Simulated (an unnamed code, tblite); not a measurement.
Forces on (H2Al-mu-OMe)3 (C3H15Al3O3) at its PBE-D4/def2-SVP geometry. Charge 0, multiplicity 1.

The xTB rows come from tblite.

GFN1-xTB (tblite), largest force 0.72 eV/Å:

```xyz
24
positions Å, forces eV/Å
Al   -1.128    1.345    0.695   -0.318    0.252    0.406
H    -1.810    2.715    0.223    0.261   -0.589    0.177
H    -1.370    0.673    2.126    0.114    0.289   -0.588
O     0.718    1.477    0.395    0.190    0.475   -0.084
C     1.238    2.541   -0.437   -0.111   -0.236    0.215
Al    1.916    0.162    1.029    0.369    0.057    0.316
H     3.322    0.467    0.331   -0.574   -0.201    0.256
H     1.747   -0.069    2.602    0.053    0.156   -0.644
O     1.012   -1.266    0.193    0.144   -0.365    0.110
C     0.978   -2.547    0.851    0.083    0.093   -0.052
Al   -0.017   -0.936   -1.341    0.136   -0.169   -0.642
H     0.832    0.037   -2.283   -0.400   -0.461    0.382
H    -0.624   -2.341   -1.822    0.261    0.537    0.176
O    -1.459    0.006   -0.591   -0.307   -0.066   -0.040
C    -2.821   -0.426   -0.741    0.010    0.058    0.020
H     0.416    3.244   -0.676    0.308   -0.127   -0.020
H     2.037    3.086    0.104   -0.218   -0.130   -0.235
H     1.646    2.118   -1.377   -0.116    0.253    0.312
H     1.981   -3.023    0.815   -0.351    0.129    0.071
H     0.672   -2.422    1.910    0.101   -0.136   -0.367
H     0.255   -3.207    0.333    0.197    0.123    0.241
H    -2.849   -1.387   -1.293   -0.081    0.293    0.154
H    -3.405    0.333   -1.302    0.146   -0.310    0.217
H    -3.287   -0.580    0.257    0.103    0.075   -0.381
```

GFN2-xTB (tblite), largest force 0.62 eV/Å:

```
Al 0.443 -0.080 -0.300
H 0.214 -0.515 0.126
H 0.027 0.161 -0.478
O 0.014 -0.004 0.017
C 0.032 0.073 0.049
Al -0.464 0.041 -0.293
H -0.484 -0.137 0.215
H 0.042 0.073 -0.523
O 0.085 0.052 0.090
C 0.085 -0.172 0.046
Al -0.064 -0.075 0.342
H -0.309 -0.316 0.255
H 0.213 0.489 0.200
O -0.090 0.010 0.241
C -0.208 -0.036 -0.031
H 0.280 -0.305 0.098
H -0.339 -0.304 -0.224
H -0.184 0.197 0.500
H -0.470 0.299 0.018
H 0.191 -0.017 -0.542
H 0.261 0.320 0.184
H 0.097 0.431 0.205
H 0.337 -0.369 0.320
H 0.290 0.184 -0.517
```

r2SCAN-D4/def2-TZVP (unnamed code), largest force 0.59 eV/Å:

```
Al 0.282 -0.217 -0.318
H 0.068 -0.183 0.060
H 0.026 0.077 -0.187
O -0.155 -0.322 0.243
C 0.179 0.432 -0.355
Al -0.400 -0.028 -0.282
H -0.177 -0.046 0.079
H 0.033 0.029 -0.207
O -0.004 0.416 -0.170
C -0.052 -0.522 0.263
Al -0.134 0.021 0.437
H -0.111 -0.109 0.141
H 0.079 0.181 0.052
O 0.435 0.117 0.121
C -0.532 -0.208 -0.068
H 0.387 -0.360 0.133
H -0.398 -0.311 -0.227
H -0.207 0.176 0.502
H -0.475 0.285 -0.003
H 0.153 -0.010 -0.538
H 0.352 0.349 0.240
H 0.045 0.482 0.273
H 0.338 -0.343 0.282
H 0.266 0.094 -0.470
```

Wall times with 24 atoms in the input: r2SCAN-D4/def2-TZVP single point in the unnamed code, 15 s on 4 threads, on Arm Neoverse V2. The hosts were shared, and the unnamed code was a development build.
